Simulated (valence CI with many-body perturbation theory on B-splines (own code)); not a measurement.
## Forbidden lines of Cn³⁰⁺

Calculated by relativistic CI+MBPT: four valence electrons over a frozen Dirac-Fock core [Xe] 4f14 5d10, a basis of 7 s, 7 p, 7 d, 7 f, 4 g, 2 h functions for each j, with the one-electron correlation potential Σ1 (screened to all orders), the two-electron term Σ2, the three-electron term Σ3, Breit, model QED; selected single and double excitations, second order for the rest, scaled by the run's own slope (own B-spline code, finite nucleus).

No measured spectrum was set against this ion. As an estimate, large intervals hold to a few tenths of a per cent, small ones and those within an open d or f shell to about a per cent. The start configuration was taken from a lighter ion of the sequence.

Lines 1 to 50 of 120 in falling wavelength, among levels below 341850 cm⁻¹, chosen from the decays that carry over 1 % of a level's rate. Wavelengths and rates use the calculated energies. Electric multipoles are in the length gauge, E1 and E2 with the static RPA response of the core. Weak lines are less certain than strong ones. Lines between different terms over intervals too small for the method are left out, as are lines whose strength nearly cancels.

Levels are named by their leading jj configuration (3d3/2^4 stands for four electrons in 3d with j = 3/2), which in mixed levels can hold well under half, so a name can repeat and another be missing. Letters in brackets count levels of one name in rising energy.

```
λ vac (Å)                       Upper                       Lower  Type   A (s⁻¹)  Branch %
    32420         (5f5/2^3 5f7/2) J=8         (5f5/2^3 5f7/2) J=7    M1  2.57e-01     100.0
    21460         (5f5/2^3 5f7/2) J=7     (5f5/2^3 5f7/2) J=6 [a]    M1  1.66e+00     100.0
     9806     (5f5/2^3 5f7/2) J=3 [a]     (5f5/2^3 5f7/2) J=4 [a]    M1  2.15e+01       1.0
     8795     (5f5/2^3 5f7/2) J=3 [c]     (5f5/2^3 5f7/2) J=4 [c]    M1  2.20e+01       1.4
     7938            (5f5/2^3 6s) J=5            (5f5/2^3 6s) J=4    M1  5.57e+01       5.2
     6297     (5f5/2^3 5f7/2) J=2 [b]     (5f5/2^3 5f7/2) J=1 [a]    M1  1.19e+01       1.1
     5498     (5f5/2^3 5f7/2) J=2 [c]     (5f5/2^3 5f7/2) J=1 [b]    M1  1.11e+02       3.9
     5235     (5f5/2^3 5f7/2) J=6 [a]     (5f5/2^3 5f7/2) J=5 [a]    M1  1.76e+02      99.7
     4880               (5f5/2^4) J=2               (5f5/2^4) J=4    E2  8.91e-03     100.0
     4707     (5f5/2^3 5f7/2) J=5 [b]     (5f5/2^3 5f7/2) J=6 [a]    M1  2.43e+01       2.3
     4615   (5f5/2^2 5f7/2^2) J=8 [b]   (5f5/2^2 5f7/2^2) J=7 [a]    M1  8.73e+01       3.7
     4152  (5f5/2^2 5f7/2 6s) J=7 [a]  (5f5/2^2 5f7/2 6s) J=6 [a]    M1  4.10e+02       6.0
     3996     (5f5/2^3 5f7/2) J=4 [b]     (5f5/2^3 5f7/2) J=3 [b]    M1  1.82e+02      30.2
     3882     (5f5/2^3 5f7/2) J=5 [c]     (5f5/2^3 5f7/2) J=4 [b]    M1  1.71e+02       7.6
     3763     (5f5/2^3 5f7/2) J=4 [c]     (5f5/2^3 5f7/2) J=5 [b]    M1  6.77e+01       3.6
     3646     (5f5/2^3 5f7/2) J=1 [b]     (5f5/2^3 5f7/2) J=2 [b]    M1  3.93e+01       1.0
     3639     (5f5/2^3 5f7/2) J=5 [b]     (5f5/2^3 5f7/2) J=4 [a]    M1  1.55e+02      14.5
     3562     (5f5/2^3 5f7/2) J=4 [b]     (5f5/2^3 5f7/2) J=3 [a]    M1  3.75e+01       6.2
     3117     (5f5/2^3 5f7/2) J=6 [b]     (5f5/2^3 5f7/2) J=5 [b]    M1  4.45e+01       2.2
     2815   (5f5/2^2 5f7/2^2) J=2 [b]     (5f5/2^3 5f7/2) J=1 [b]    M1  1.27e+02       1.4
     2738   (5f5/2^2 5f7/2^2) J=6 [b]   (5f5/2^2 5f7/2^2) J=6 [a]    M1  1.47e+02       2.9
     2736     (5f5/2^3 5f7/2) J=5 [c]     (5f5/2^3 5f7/2) J=5 [b]    M1  4.09e+01       1.8
     2613     (5f5/2^3 5f7/2) J=4 [b]     (5f5/2^3 5f7/2) J=4 [a]    M1  3.99e+01       6.6
     2479     (5f5/2^3 5f7/2) J=5 [b]     (5f5/2^3 5f7/2) J=5 [a]    M1  1.11e+02      10.4
     2451     (5f5/2^3 5f7/2) J=4 [c]     (5f5/2^3 5f7/2) J=3 [b]    M1  8.98e+02      48.2
     2402   (5f5/2^2 5f7/2^2) J=0 [a]     (5f5/2^3 5f7/2) J=1 [b]    M1  3.27e+02       6.4
     2305               (5f5/2^4) J=0               (5f5/2^4) J=2    E2  1.72e+00     100.0
     2192     (5f5/2^3 5f7/2) J=2 [c]     (5f5/2^3 5f7/2) J=2 [b]    M1  4.35e+02      15.4
     2163     (5f5/2^3 5f7/2) J=3 [c]     (5f5/2^3 5f7/2) J=2 [b]    M1  8.03e+01       5.3
     2152   (5f5/2^2 5f7/2^2) J=5 [a]     (5f5/2^3 5f7/2) J=5 [b]    M1  1.17e+03      11.2
     2114   (5f5/2^2 5f7/2^2) J=4 [b]     (5f5/2^3 5f7/2) J=4 [b]    M1  4.59e+02       4.3
     2079   (5f5/2^2 5f7/2^2) J=6 [a]     (5f5/2^3 5f7/2) J=6 [a]    M1  8.01e+02       7.1
     2055     (5f5/2^3 5f7/2) J=6 [b]         (5f5/2^3 5f7/2) J=7    M1  5.99e+01       2.9
     2009     (5f5/2^3 5f7/2) J=1 [b]               (5f5/2^4) J=0    M1  3.36e+03      87.0
     2006     (5f5/2^3 5f7/2) J=1 [a]               (5f5/2^4) J=2    M1  2.62e+03     100.0
     1987  (5f5/2^2 5f7/2 6s) J=2 [a]        (5f5/2^3 6s) J=2 [a]    M1  7.34e+02       2.2
     1955     (5f5/2^3 5f7/2) J=4 [b]     (5f5/2^3 5f7/2) J=5 [a]    M1  3.57e+01       5.9
     1952  (5f5/2^2 5f7/2 6s) J=3 [a]        (5f5/2^3 6s) J=2 [a]    M1  1.63e+03       1.6
     1940     (5f5/2^3 5f7/2) J=2 [c]     (5f5/2^3 5f7/2) J=3 [b]    M1  6.35e+01       2.3
     1917     (5f5/2^3 5f7/2) J=3 [c]     (5f5/2^3 5f7/2) J=3 [b]    M1  2.84e+02      18.7
     1875     (5f5/2^3 5f7/2) J=6 [b]     (5f5/2^3 5f7/2) J=6 [a]    M1  2.52e+02      12.3
     1861   (5f5/2^2 5f7/2^2) J=7 [a]         (5f5/2^3 5f7/2) J=7    M1  2.26e+03      35.7
     1860     (5f5/2^3 5f7/2) J=2 [c]     (5f5/2^3 5f7/2) J=2 [a]    M1  2.32e+02       8.3
     1850     (5f5/2^3 5f7/2) J=4 [c]     (5f5/2^3 5f7/2) J=4 [a]    M1  2.59e+02      13.9
     1846     (5f5/2^3 5f7/2) J=5 [a]               (5f5/2^4) J=4    M1  6.11e+03     100.0
     1839     (5f5/2^3 5f7/2) J=3 [c]     (5f5/2^3 5f7/2) J=2 [a]    M1  4.70e+02      30.9
     1835  (5f5/2^2 5f7/2 6s) J=6 [a]            (5f5/2^3 6s) J=5    M1  6.07e+03      94.8
     1831     (5f5/2^3 5f7/2) J=2 [c]     (5f5/2^3 5f7/2) J=3 [a]    M1  1.66e+02       5.9
     1800  (5f5/2^2 5f7/2 6s) J=2 [a]            (5f5/2^3 6s) J=1    M1  1.99e+03       6.0
     1777   (5f5/2^2 5f7/2^2) J=8 [a]         (5f5/2^3 5f7/2) J=8    M1  3.62e+03      67.2
```

Time and hardware: the calculation behind this needed 4.1 min on one thread of Intel Xeon at 2.3 GHz. The host was shared with other jobs.
